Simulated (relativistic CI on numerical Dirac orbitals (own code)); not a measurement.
**Line list: Electric-dipole lines, Md XXVIII**

Calculated at this level of theory: Dirac-Coulomb-Breit CI, separate exchange-only KLI orbitals for each configuration, model QED (radiative potential, 1s self-energy scaled to tabulated hydrogen-like ionisation energies), unscaled Slater integrals (own radial code, finite nucleus).

Configuration list (outside the closed core [Kr] 4d10 4f14): 5s²5p⁶5d⁶, 5s²5p⁶5d⁵5f, 5s²5p⁵5d⁷, 5s²5p⁶5d⁵6s, 5s²5p⁶5d⁵5g, 5s5p⁶5d⁷, 5s²5p⁵5d⁶5f, 5s²5p⁶5d⁵6p, 5s²5p⁶5d⁴5f6s, 5s²5p⁵5d⁶5g, 5s5p⁶5d⁶5f, 5s²5p⁶5d⁴6s6p, 5s²5p⁶5d⁵7s, 5s5p⁶5d⁶6s, 5p⁶5d⁷6p, 5s²5p⁶5d⁴6s², 5s²5p⁶5d³5f6s², 5s²5p⁶5d³5g6s², 5s²5p⁵5d⁴5f6s², 5p⁶5d⁸, 5p⁵5d⁹, 5p⁵5d⁸5f. Double excitations out of closed p, d and f shells are left out; levels of such configurations are missing from the list, as are those of other unlisted configurations, and high levels can miss mixing partners. These lack a partner that the ground configuration has and come out too high: 5s²5p⁵5d⁶5g.

```
λ vac (Å)               Lower                   Upper   A (s⁻¹)        gf  Branching (%)
   59.656   5s²5p⁶5d⁶ ³P2 [2]  5s²5p⁶5d⁵5f ³F°2 [354]  2.12e+11  5.65e-01           28.3
   59.832   5s²5p⁶5d⁶ ³F4 [1]  5s²5p⁶5d⁵5f ³D°3 [327]  1.81e+11  6.79e-01            4.2
   59.957   5s²5p⁶5d⁶ ³P2 [2]  5s²5p⁶5d⁵5f ³F°2 [343]  2.65e+11  7.15e-01           41.0
   60.033   5s²5p⁶5d⁶ ³P2 [2]  5s²5p⁶5d⁵5f ³P°2 [341]  4.00e+11  1.08e+00           63.5
   60.055   5s²5p⁶5d⁶ ³P2 [2]  5s²5p⁶5d⁵5f ³F°3 [340]  1.55e+11  5.87e-01           37.6
   60.168   5s²5p⁶5d⁶ ³P2 [2]  5s²5p⁶5d⁵5f ³D°1 [338]  4.85e+11  7.89e-01           59.7
   60.248   5s²5p⁶5d⁶ ³F4 [1]  5s²5p⁶5d⁵5f ³I°5 [317]  2.66e+11  1.59e+00           86.4
   60.254   5s²5p⁶5d⁶ ³P2 [2]  5s²5p⁶5d⁵5f ³F°3 [333]  2.05e+11  7.82e-01           31.0
   60.266   5s²5p⁶5d⁶ ³P2 [2]  5s²5p⁶5d⁵5f ³G°3 [332]  6.42e+11  2.45e+00           67.1
   60.284   5s²5p⁶5d⁶ ³F4 [1]  5s²5p⁶5d⁵5f ³F°4 [315]  4.33e+12  2.12e+01           92.7
   60.293   5s²5p⁶5d⁶ ³F4 [1]  5s²5p⁶5d⁵5f ³G°5 [314]  7.45e+11  4.46e+00           79.8
   60.348   5s²5p⁶5d⁶ ³F4 [1]  5s²5p⁶5d⁵5f ³G°5 [311]  3.30e+12  1.98e+01           95.7
   60.359   5s²5p⁶5d⁶ ³P2 [2]  5s²5p⁶5d⁵5f ³D°1 [328]  2.38e+12  3.90e+00           84.4
   60.468   5s²5p⁶5d⁶ ³P2 [2]  5s²5p⁶5d⁵5f ³D°3 [327]  3.98e+12  1.53e+01           92.8
   60.535   5s²5p⁶5d⁶ ³P0 [3]  5s²5p⁶5d⁵5f ³D°1 [377]  1.02e+12  1.69e+00           90.2
   60.626   5s²5p⁶5d⁶ ³P0 [3]  5s²5p⁶5d⁵5f ³P°1 [373]  3.68e+12  6.08e+00           92.3
   60.650   5s²5p⁶5d⁶ ³P2 [2]  5s²5p⁶5d⁵5f ³P°2 [322]  1.46e+12  4.01e+00           93.3
   60.750   5s²5p⁶5d⁶ ³F4 [1]  5s²5p⁶5d⁵5f ³G°5 [301]  5.35e+11  3.26e+00           47.5
   60.779   5s²5p⁶5d⁶ ³P2 [2]  5s²5p⁶5d⁵5f ³F°2 [320]  1.27e+12  3.51e+00           95.1
   60.814   5s²5p⁶5d⁶ ³P2 [2]  5s²5p⁶5d⁵5f ³D°1 [319]  1.62e+12  2.69e+00           82.5
   60.819   5s²5p⁶5d⁶ ³F4 [1]  5s²5p⁶5d⁵5f ³D°3 [299]  3.36e+12  1.30e+01           96.2
   60.861   5s²5p⁶5d⁶ ³P2 [2]  5s²5p⁶5d⁵5f ³F°2 [318]  2.48e+11  6.89e-01           39.2
   60.899   5s²5p⁶5d⁶ ³F4 [1]  5s²5p⁶5d⁵5f ³H°5 [297]  1.70e+11  1.04e+00           50.7
   60.902   5s²5p⁶5d⁶ ³F4 [1]  5s²5p⁶5d⁵5f ³D°3 [296]  9.47e+11  3.68e+00           95.6
   60.969   5s²5p⁶5d⁶ ³F4 [1]  5s²5p⁶5d⁵5f ³H°5 [294]  1.42e+11  8.71e-01           29.0
   61.033   5s²5p⁶5d⁶ ³F4 [1]  5s²5p⁶5d⁵5f ³H°4 [292]  3.86e+11  1.94e+00           56.0
   61.048   5s²5p⁶5d⁶ ³P2 [2]  5s²5p⁶5d⁵5f ³D°2 [310]  2.96e+11  8.28e-01           54.7
   61.137   5s²5p⁶5d⁶ ³F4 [1]  5s²5p⁶5d⁵5f ³F°4 [288]  4.06e+11  2.05e+00           38.9
   61.225   5s²5p⁶5d⁶ ³P2 [2]  5s²5p⁶5d⁵5f ³P°1 [306]  5.14e+11  8.66e-01           44.9
   61.292   5s²5p⁶5d⁶ ³P2 [2]  5s²5p⁶5d⁵5f ³P°2 [304]  6.52e+11  1.84e+00           63.7
   65.722   5s²5p⁶5d⁶ ⁵D3 [4]  5s²5p⁶5d⁵5f ³F°4 [315]  1.15e+11  6.68e-01            2.5
   65.878   5s²5p⁶5d⁶ ⁵D4 [5]  5s²5p⁶5d⁵5f ³F°4 [315]  1.30e+11  7.61e-01            2.8
   66.738   5s²5p⁶5d⁶ ⁵D3 [4]  5s²5p⁶5d⁵5f ³F°4 [288]  2.42e+11  1.46e+00           23.2
   66.773   5s²5p⁶5d⁶ ⁵D4 [5]  5s²5p⁶5d⁵5f ³H°4 [292]  1.21e+11  7.27e-01           17.5
   66.899   5s²5p⁶5d⁶ ⁵D4 [5]  5s²5p⁶5d⁵5f ³F°4 [288]  2.43e+11  1.47e+00           23.3
   67.004  5s²5p⁶5d⁶ ³D3 [10]  5s²5p⁶5d⁵5f ³F°2 [326]  3.69e+11  1.24e+00           49.1
   67.258   5s²5p⁶5d⁶ ³G5 [7]  5s²5p⁶5d⁵5f ³G°5 [301]  1.77e+11  1.32e+00           15.7
   67.297   5s²5p⁶5d⁶ ³H6 [8]  5s²5p⁶5d⁵5f ³G°5 [301]  3.43e+11  2.56e+00           30.5
   67.566   5s²5p⁶5d⁶ ³H6 [8]  5s²5p⁶5d⁵5f ³H°5 [294]  1.98e+11  1.49e+00           40.4
   71.906  5s²5p⁶5d⁶ ¹I6 [21]  5s²5p⁶5d⁵5f ³I°6 [378]  1.71e+11  1.72e+00           79.5
   72.406   5s²5p⁶5d⁶ ⁵D3 [4]  5s²5p⁶5d⁵5f ³F°4 [167]  1.48e+11  1.05e+00           56.8
   72.958   5s²5p⁶5d⁶ ³G5 [7]  5s²5p⁶5d⁵5f ³I°6 [173]  8.10e+10  8.40e-01           52.4
   73.784   5s²5p⁶5d⁶ ³H6 [8]  5s²5p⁶5d⁵5f ³L°7 [165]  1.41e+11  1.72e+00          100.0
   74.052   5s²5p⁶5d⁶ ³F4 [1]   5s²5p⁶5d⁵5f ³G°5 [59]  1.24e+11  1.12e+00           99.8
   75.694   5s²5p⁶5d⁶ ³F4 [1]   5s²5p⁶5d⁵5f ³F°4 [54]  8.45e+10  6.53e-01           98.8
```

Terms are leading LS components. Brackets give the number of a level in order of energy, since labels repeat. The list gives strong lines, with weight on those to low levels, without lines whose two gauges differ by over a factor of 2.5, among the lowest 400 of 10701 levels, so that lines to higher ones, which can be the strongest, are missing. Levels whose partners in the same complex of configurations lie outside the list can be far off, and so can their lines. Rates are taken at the computed energies, electric ones in the length gauge.

At this charge energies of transitions that change n are usually good to better than 1 %, and those within a shell (Δn = 0) to a few per cent. Terms inside the open d or f shell come out 10 to 20 % too wide with unscaled integrals.

LS names give the leading component of a level, which can be under half, so a name can repeat, a term be missing and a line seem to break the LS rules.

Timing: the calculation behind this took 17 s of wall time on one thread of Intel Xeon Platinum 8488C (Sapphire Rapids). The host was shared with other jobs.
